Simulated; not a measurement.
Program: an electronic-structure code.

The input (input.yaml):

```yaml
crystal:
  periodic: [false, false, false]
  atoms:
    - { symbol: Ge, position_ang: [0.008264, 0.00735, -0.317282] }
    - { symbol: H, position_ang: [-0.097069, -0.166025, 1.233959] }
    - { symbol: C, position_ang: [1.907611, 0.052513, -0.842809] }
    - { symbol: H, position_ang: [2.42001, -0.879295, -0.533427] }
    - { symbol: H, position_ang: [2.002668, 0.156362, -1.941738] }
    - { symbol: H, position_ang: [2.419779, 0.909858, -0.363217] }
    - { symbol: C, position_ang: [-0.910482, 1.666951, -0.853091] }
    - { symbol: H, position_ang: [-1.975231, 1.639082, -0.548335] }
    - { symbol: H, position_ang: [-0.431668, 2.544264, -0.37432] }
    - { symbol: H, position_ang: [-0.863857, 1.797383, -1.952662] }
    - { symbol: H, position_ang: [-0.689208, -1.214111, -0.986837] }
    - { symbol: Si, position_ang: [-0.068416, -0.107132, 4.279268] }
    - { symbol: H, position_ang: [-0.849631, -1.327013, 4.687921] }
    - { symbol: H, position_ang: [1.354829, -0.190062, 4.763135] }
    - { symbol: H, position_ang: [-0.7329, 1.150275, 4.773335] }
magnetization:
  spin_polarized: true
  initial_magnetization: 1
basis:
  gaussian: { orbitals: def2-SVP }
hamiltonian:
  xc: pbe
neb:
  order_check: false
  images: 0
  f_tol: 0.05
  max_iterations: 8
  climbing: false
  final_atoms:
    - { symbol: Ge, position_ang: [-0.04070549, -0.07802152, -0.60903399] }
    - { symbol: H, position_ang: [-0.07110435, -0.11350708, 2.77280496] }
    - { symbol: C, position_ang: [1.90569957, 0.03655982, -0.9675038] }
    - { symbol: H, position_ang: [2.39454251, -0.93917521, -0.78224008] }
    - { symbol: H, position_ang: [2.07173022, 0.32057905, -2.02810388] }
    - { symbol: H, position_ang: [2.37698196, 0.8002054, -0.31882019] }
    - { symbol: C, position_ang: [-0.92373195, 1.65773168, -0.97996433] }
    - { symbol: H, position_ang: [-2.01396691, 1.58637341, -0.80228116] }
    - { symbol: H, position_ang: [-0.50801342, 2.45277895, -0.33107197] }
    - { symbol: H, position_ang: [-0.75504564, 1.9407545, -2.04037267] }
    - { symbol: H, position_ang: [-0.67456624, -1.19148772, -1.51641986] }
    - { symbol: Si, position_ang: [-0.06774409, -0.1093348, 4.27898441] }
    - { symbol: H, position_ang: [-0.83351382, -1.29883642, 4.78672139] }
    - { symbol: H, position_ang: [1.34817827, -0.17607005, 4.78006338] }
    - { symbol: H, position_ang: [-0.71404161, 1.15185, 4.78113779] }
  initial_path:
    images:
      - { positions_ang: [[0.008264, 0.00735, -0.317282], [-0.097069, -0.166025, 1.233959], [1.907611, 0.052513, -0.842809], [2.42001, -0.879295, -0.533427], [2.002668, 0.156362, -1.941738], [2.419779, 0.909858, -0.363217], [-0.910482, 1.666951, -0.853091], [-1.975231, 1.639082, -0.548335], [-0.431668, 2.544264, -0.37432], [-0.863857, 1.797383, -1.952662], [-0.689208, -1.214111, -0.986837], [-0.068416, -0.107132, 4.279268], [-0.849631, -1.327013, 4.687921], [1.354829, -0.190062, 4.763135], [-0.7329, 1.150275, 4.773335]] }
      - { positions_ang: [[0.00493018, 0.00420516, -0.19024793], [-0.05816553, -0.0993383, 1.46049651], [1.88382063, 0.03119394, -0.76675099], [2.33036979, -0.94643272, -0.63214198], [1.96017968, 0.30428407, -1.81641224], [2.45190541, 0.75330026, -0.18577233], [-0.91569198, 1.63951824, -0.77318773], [-1.97558649, 1.52125412, -0.68796537], [-0.62102607, 2.4799566, -0.17217616], [-0.68362303, 1.86819183, -1.79742052], [-0.70553792, -1.23475533, -0.79808029], [-0.04087196, -0.06353166, 3.99168174], [-0.80697162, -1.25859615, 4.43218632], [1.36298552, -0.13907047, 4.47689973], [-0.69201762, 1.18022042, 4.48279123]] }
      - { positions_ang: [[0.00159637, 0.00106032, -0.06321385], [-0.01926206, -0.0326516, 1.68703401], [1.86003026, 0.00987489, -0.69069297], [2.24072958, -1.01357044, -0.73085697], [1.91769137, 0.45220615, -1.69108649], [2.48403183, 0.59674252, -0.00832766], [-0.92090195, 1.61208547, -0.69328445], [-1.97594199, 1.40342624, -0.82759574], [-0.81038413, 2.41564919, 0.02996768], [-0.50338907, 1.93900066, -1.64217903], [-0.72186785, -1.25539966, -0.60932358], [-0.01332792, -0.01993132, 3.70409548], [-0.76431225, -1.19017931, 4.17645165], [1.37114205, -0.08807895, 4.19066447], [-0.65113525, 1.21016584, 4.19224746]] }
      - { positions_ang: [[-0.00819753, -0.01601399, -0.12156425], [-0.01406913, -0.02214802, 1.9948032], [1.85964798, 0.00668425, -0.71563193], [2.23563608, -1.02554648, -0.78061959], [1.93150381, 0.48504956, -1.70835966], [2.47547242, 0.574812, 0.0005517], [-0.92355194, 1.61024161, -0.71865912], [-1.98368917, 1.39288452, -0.87838497], [-0.82565322, 2.39735218, 0.03861729], [-0.48162679, 1.96767496, -1.65972116], [-0.71893949, -1.250875, -0.71524015], [-0.01319354, -0.02037188, 3.70403876], [-0.76108881, -1.18454399, 4.19621173], [1.3698119, -0.08528056, 4.19405014], [-0.64736357, 1.21048085, 4.19380802]] }
      - { positions_ang: [[-0.02445151, -0.04701776, -0.36529912], [-0.04258674, -0.06782755, 2.38380408], [1.88267377, 0.02162203, -0.84156786], [2.3150893, -0.98236084, -0.78142983], [2.00161702, 0.4028143, -1.86823177], [2.42622719, 0.6875087, -0.15913424], [-0.92364195, 1.63398664, -0.84931173], [-1.99882804, 1.48962896, -0.84033306], [-0.66683332, 2.42506557, -0.14622734], [-0.61833622, 1.95421473, -1.85004692], [-0.69675287, -1.22118136, -1.11583], [-0.04046881, -0.06485334, 3.99151159], [-0.79730132, -1.24169021, 4.49146656], [1.35899509, -0.1306753, 4.48705676], [-0.68070259, 1.18116542, 4.4874729]] }
      - { positions_ang: [[-0.04070549, -0.07802152, -0.60903399], [-0.07110435, -0.11350708, 2.77280496], [1.90569957, 0.03655982, -0.9675038], [2.39454251, -0.93917521, -0.78224008], [2.07173022, 0.32057905, -2.02810388], [2.37698196, 0.8002054, -0.31882019], [-0.92373195, 1.65773168, -0.97996433], [-2.01396691, 1.58637341, -0.80228116], [-0.50801342, 2.45277895, -0.33107197], [-0.75504564, 1.9407545, -2.04037267], [-0.67456624, -1.19148772, -1.51641986], [-0.06774409, -0.1093348, 4.27898441], [-0.83351382, -1.29883642, 4.78672139], [1.34817827, -0.17607005, 4.78006338], [-0.71404161, 1.15185, 4.78113779]] }
```

Launched with:

```bash
$ dft run input.yaml --threads 4 --pin off --max-ram 5120MiB --backend cpu --events-out ev --progress --plain --runs-dir out
```

Task: What happens when this is run?

Result: The input was rejected before any iteration.

```
Error: 2 input errors — fix all and re-run
  1. invalid value for `neb.images`: must be ≥ 1; got 0
  2. invalid value for `neb.initial_path`: its number of entries is 6 where neb.images is 0 — a listed band holds both endpoints and every movable image in path order, neb.images + 2 = 2 entries, and is never re-spaced: set neb.images to 4, or list 2 entries
```

The PBE/def2-SVP path search behind this (15 atoms in its input) lasted 0.04 s of wall time on 4 threads of Arm Neoverse N1. The host was shared, so the time is rough. The program was a development build.
